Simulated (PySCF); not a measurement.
## Deuteron quadrupole couplings in `CC[BH2-][NH3+]`

Species: C2H10BN.
Geometry (PBE0-D3(BJ)/def2-SVP, Å), atoms numbered from 1 in this order:
```
atom  x, y, z in Å
C1    -1.6342    0.1996   -0.1286
C2    -0.6951   -0.6570    0.7175
B3     0.7271    0.0192    1.0716
N4     1.5170    0.2890   -0.3438
H5    -1.8083    1.1810    0.3430
H6    -2.6202   -0.2660   -0.2930
H7    -1.2293    0.4023   -1.1391
H8    -0.5600   -1.6445    0.2316
H9    -1.1887   -0.8881    1.6775
H10    1.4870   -0.7064    1.7088
H11    0.6291    1.1391    1.5733
H12    1.6892   -0.5858   -0.8417
H13    0.9665    0.8911   -0.9583
H14    2.4159    0.7418   -0.1813
```

Level: PBE0/pcSseg-1 (PySCF, non-relativistic); Q(2H) = 0.00286 b; rigid geometry, the same for H and D, with no vibrational averaging.

Question: Rank these positions by the coupling χzz of a deuteron there, largest first.
A. H12 (N–H hydrogen)
B. H10 (B–H hydrogen)
C. H6 (methyl hydrogen)

Answer: A (245 kHz), C (196 kHz), B (127 kHz).

Tabulate Vzz, the asymmetry η and χzz = 234.96 MHz × Q × Vzz for every hydrogen position.

```
atom  bonded to  bond length (Å)  Vzz (au)     η  χzz (kHz)
  H5         C1            1.103    0.2902  0.01        195
  H6         C1            1.103    0.2918  0.01        196
  H7         C1            1.107    0.2891  0.03        194
  H8         C2            1.109    0.2867  0.04        193
  H9         C2            1.104    0.2928  0.05        197
 H10         B3            1.229    0.1889  0.11        127
 H11         B3            1.231    0.1868  0.11        126
 H12         N4            1.021    0.3652  0.07        245
 H13         N4            1.021    0.3631  0.07        244
 H14         N4            1.020    0.3702  0.07        249
```

Average by the element that carries the hydrogen.

on C: 195 kHz over 5 positions, mean bond length 1.105 Å; on B: 126 kHz over 2 positions, mean bond length 1.230 Å; on N: 246 kHz over 3 positions, mean bond length 1.021 Å.

Isolated species at its PBE0-D3(BJ)/def2-SVP geometry (one conformer only). With so small a basis the couplings can be 20 % off.

These values come from a run that also computed NMR shieldings. Time: 8.0 s of wall time. Hardware: Arm Neoverse V1, one thread (shared host).
